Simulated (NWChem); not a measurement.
```csv
,SMILES,formula,geometry optimised at
A,O=C=[N][Al]([OH])[OH],CH2AlNO3,PBE-D3(BJ)/def2-SVP
B,NB(N)Cl,BN2H4Cl,PBE-D3(BJ)/def2-SVP
C,FB(Br)Br,BBr2F,PBE0/def2-SVP
D,OB(Cl)Cl,BHOCl2,PBE0/def2-SVP
```

### Question
Rank by dipole moment, lowest first, as NWChem gives it at LC-wPBE (HJS exchange hole, range parameter 0.4 per bohr)/def2-SVP. Flexible species stand in one conformer each, which need not be the lowest.

### Answer
C (0.13 D), D (2.08 D), A (2.74 D), B (3.00 D)
